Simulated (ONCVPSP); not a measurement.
Plane-wave convergence, ONCV potential for Fr (Z = 87)

Fr, optimised norm-conserving Vanderbilt (ONCV), made with ONCVPSP 4.0.1 (LDA (Perdew-Wang 92), scalar-relativistic). Core [Xe] 4f14 5d10 6s2, reference 6p6 7s0.5 7p0.5. Waves: 7s: rc 3.70 bohr, ncon 4, nbas 7, qcut 1.6 1/bohr, 2 projectors, debl 3.8 Ha; 6p+7p: rc 4.00 bohr, ncon 3, nbas 7, qcut 3.9 1/bohr, 2 projectors; d scattering state at 0.44 Ha: rc 3.70 bohr, ncon 3, nbas 7, qcut 2.6 1/bohr, 2 projectors, debl 1.6 Ha. Local part: polynomial inside 2.55 bohr (lpopt 5, dvloc0 2 Ha). Core correction: none.

In the d channel the program set the typed energies aside and used 0.050, 1.650 Ha.

**Question.** For each optimised wave give the share of its norm inside rc, the residual kinetic energy above qcut (Ha) and the cutoffs (Ha) for errors of 10, 1, 0.1 and 0.01 mHa per electron.

**Answer.**

```json
{"wave": "7s", "norm inside rc": "0.189", "residual KE": "3.6e-04", "10 mHa": "0.5", "1 mHa": "1.0", "0.1 mHa": "6.4", "0.01 mHa": "9.2"}
{"wave": "s projector 2", "norm inside rc": "0.169", "residual KE": "9.8e-01", "10 mHa": "10.4", "1 mHa": "13.0", "0.1 mHa": "15.1", "0.01 mHa": "20.9"}
{"wave": "6p", "norm inside rc": "0.968", "residual KE": "9.2e-10", "10 mHa": "2.4", "1 mHa": "3.4", "0.1 mHa": "4.3", "0.01 mHa": "5.0"}
{"wave": "7p", "norm inside rc": "0.044", "residual KE": "9.4e-09", "10 mHa": "1.3", "1 mHa": "2.3", "0.1 mHa": "3.2", "0.01 mHa": "3.9"}
{"wave": "d projector 1", "norm inside rc": "0.159", "residual KE": "2.5e-05", "10 mHa": "1.3", "1 mHa": "2.2", "0.1 mHa": "3.0", "0.01 mHa": "4.7"}
{"wave": "d projector 2", "norm inside rc": "0.228", "residual KE": "3.6e-03", "10 mHa": "3.2", "1 mHa": "4.0", "0.1 mHa": "8.0", "0.01 mHa": "16.7"}
```

The occupied waves need 3.4 Ha and 6.4 Ha for 1 and 0.1 mHa. The cutoffs count occupied waves only; projector 2 of the s channel, the hardest unoccupied one, needs 13 Ha at the loose tolerance.

Run time: the ONCVPSP run behind this needed 5.7 s of wall time on one thread (processor not recorded).
